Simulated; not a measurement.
Ac IV, 86 electrons, occupied as [Hg] 6p5 7f1 (not the ground configuration). Method: Dirac Kohn-Sham, LDA (Slater exchange, Perdew-Wang correlation), spin-unpolarised, spherical densities, point nucleus; open shells fill j = l - 1/2 first; computed with a radial shooting solver on a logarithmic mesh with Libxc functionals.

Normalised radial functions P(r) = r R(r) (large component), r in bohr:

```
   r/bohr * 5d3/2, o 5d5/2, + 6p1/2 (the largest magnitude, 1.2, reaches the edge; | marks zero, & curves that meet)
0.0009385                             &
 0.001324                             &
 0.001853                             &
 0.002613                             &+
 0.003657                             &+
 0.005158                             &+
 0.007276                             & +
  0.01018                             & +
  0.01436                             o* +
   0.0201                             |&  +
  0.02835                             | o*+
  0.03999                             |  +o*
  0.05596                             +      o*
  0.07893                         +   |         &
   0.1104                        +    |        &
   0.1558                            +|*o
   0.2198                  *o         |     +
   0.3075               &             |     +
   0.4338                         +o *|
    0.607                  +          |                o*
   0.8562                            +|                          &
    1.208                             |              +   *o
     1.69                             |       &           +
    2.384                             | &         +
    3.336                             &   +
    4.706                             &
    6.638                             &
    9.289                             &
     13.1                             &
    18.33                             &
    25.86                             &
```

5d3/2: eigenvalue -114.05 eV, 2 radial nodes at r = 0.160, 0.445 bohr, <r> = 0.943 bohr, 90 % of the charge inside 1.38 bohr. 5d5/2: eigenvalue -107.82 eV, 2 radial nodes at r = 0.166, 0.458 bohr, <r> = 0.972 bohr, 90 % of the charge inside 1.42 bohr. 6p1/2: eigenvalue -54.155 eV, 4 radial nodes at r = 0.0553, 0.163, 0.382, 0.881 bohr, <r> = 1.74 bohr, 90 % of the charge inside 2.48 bohr.

The run behind this needed 0.39 s of wall time on one thread (processor not recorded).
